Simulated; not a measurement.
A set of 12 reactions (group exchange), with CCSD(T)/CBS values in kJ/mol:

```json
{"reaction": "`CC[SiH](O)O` + `N1[SiH2]P1` → `C[SiH]1NP1` + `C[SiH](O)O`", "ΔE": "-63.3"}
{"reaction": "`C=C[CH2][InH2]` + `C1=NC1` → `[InH2][C]1=NC1` + `C=CC`", "ΔE": "-21.3"}
{"reaction": "`CB(S)C(N)F` + `CC(=N)CCl` → `CB(S)CCl` + `CC(=N)C(N)F`", "ΔE": "-19.1"}
{"reaction": "`NC#C[O][GeH3]` + `CB1O[SiH2]1` → `CB1O[SiH]1[GeH3]` + `NC#CO`", "ΔE": "10.0"}
{"reaction": "`C[O][Al]1[CH2][NH]1` + `B/C=C/O` → `[BH2][Al]1[CH2][NH]1` + `CO/C=C/O`", "ΔE": "271.7"}
{"reaction": "`F[CH]([SiH3])[GeH3]` + `[AlH2][SH]` → `F[CH]([SiH3])[AlH][SH]` + GeH₄", "ΔE": "-16.1"}
{"reaction": "`OC[O][SnH3]` + `C[Se]CN` → `C[Se][SnH3]` + `NCOCO`", "ΔE": "-29.0"}
{"reaction": "`O[SiH2]O[SiH2]S` + `[SiH3][SiH2]Cl` → `O[SiH2][SiH2][SiH2]Cl` + `O[SiH2]S`", "ΔE": "134.1"}
{"reaction": "`[CH3][GeH]([CH3])[Cl]` + `FCI` → `[CH3][GeH]([Cl])[I]` + `CCF`", "ΔE": "-113.7"}
{"reaction": "`[SiH3]C(Cl)Br` + `CN(C)BF` → `CN(C)B[SiH3]` + `FC(Cl)Br`", "ΔE": "227.7"}
{"reaction": "`C=C(F)[SiH2][AlH2]` + `C=C[SiH2]S` → `C=[C]([AlH2])[SiH2]S` + `C=C(F)[SiH3]`", "ΔE": "-28.7"}
{"reaction": "`N=C(O)CO` + `[GaH3]` → `N=[C](O)[GaH2]` + CH₃OH", "ΔE": "-9.1"}
```

Program: an electronic-structure code. Geometries: PBE0-D4/def2-TZVP. ΔE: electronic, gas phase. CBS: MP2 limit from def2 TZ/QZ plus the TZ coupled-cluster correction, frozen cores. This one scheme is used for every species. Double bonds are as drawn, so ΔE can hold a change between cis and trans. Functionals use def2-TZVPP. B3LYP here is the variant with VWN-RPA as its local correlation; programs differ in this. Elements past krypton have def2 core potentials. For Br, Ga, Ge, I, In, Se, Sn outer-core shells are correlated without core-valence functions, which leaves a few kJ/mol of doubt a bond. Scalar relativity is left out up to krypton. One conformer a species, not always the lowest. Close contacts that the SMILES don't draw, and that count in the energies: S···Al 2.57 Å in `C=[C]([AlH2])[SiH2]S`.

Problem. Give the mean, mean absolute and largest difference (level minus CCSD(T)/CBS, kJ/mol) for: PBE-D4, B3LYP-D4, ωB97M-V, PBE, r2SCAN, PBE0, B3LYP, HF/def2-TZVPP, MP2/def2-TZVPP, CCSD/def2-TZVPP, HF/def2-QZVPP, MP2/def2-QZVPP, SCS-MP2/def2-QZVPP, CCSD/CBS(def2). (Estimate.)

Solution. The program gave:
| level | mean | mean absolute | largest |
| --- | --- | --- | --- |
| PBE-D4 | -7.6 | 9.0 | -29.7 |
| B3LYP-D4 | -1.5 | 3.0 | -10.2 |
| ωB97M-V | -1.4 | 4.0 | 8.8 |
| PBE | -7.6 | 9.7 | -30.3 |
| r2SCAN | -3.0 | 4.6 | -13.9 |
| PBE0 | -6.0 | 8.1 | -19.7 |
| B3LYP | -1.6 | 4.4 | -15.1 |
| HF/def2-TZVPP | 3.7 | 15.6 | -34.0 |
| MP2/def2-TZVPP | 2.9 | 5.3 | 16.0 |
| CCSD/def2-TZVPP | 0.7 | 3.1 | -12.2 |
| HF/def2-QZVPP | 4.2 | 15.9 | -34.2 |
| MP2/def2-QZVPP | 3.0 | 6.0 | 17.8 |
| SCS-MP2/def2-QZVPP | 3.5 | 5.6 | 13.9 |
| CCSD/CBS(def2) | 0.6 | 2.5 | -5.0 |

The largest T1 diagnostic in the set is 0.016, for `[BH2][Al]1[CH2][NH]1` (customary mark 0.02).

CCSD(T)/CBS is a level of theory with its own doubt, and the functionals carry their triple-zeta basis error, so these figures describe this set and don't rank the functionals.

Wall-clock times of runs on species here (4 to 15 atoms): PBE-D4/def2-TZVPP single point (48 runs), 0.75 to 8.5 s each on 2 to 4 threads, plus one NVIDIA H100 GPU for one of the runs; B3LYP-D4/def2-TZVPP single point (48 runs), 0.95 s to 2.3 min each on 2 to 4 threads, plus one NVIDIA H100 GPU for one of the runs; wB97M-V/def2-TZVPP single point (48 runs), 2.6 to 30 s each on 2 to 4 threads, plus one NVIDIA H100 GPU for one of the runs; MP2/def2-QZVPP single point (43 runs), 3.4 to 60 s each on 2 to 4 threads, plus one NVIDIA H100 GPU for one of the runs; CCSD(T)/def2-QZVPP single point (5 runs), 7.5 to 87 s each on 2 threads, plus one NVIDIA H100 GPU for one of the runs; CCSD(T)/def2-TZVPP single point (48 runs), 2.2 s to 6.7 min each on 2 to 4 threads, plus one NVIDIA H100 GPU for 2 of the runs. They ran on various AMD EPYC, Arm Neoverse and Intel Xeon processors (where recorded). Some hosts and some GPUs were shared, so the times are rough. The program was a development build.
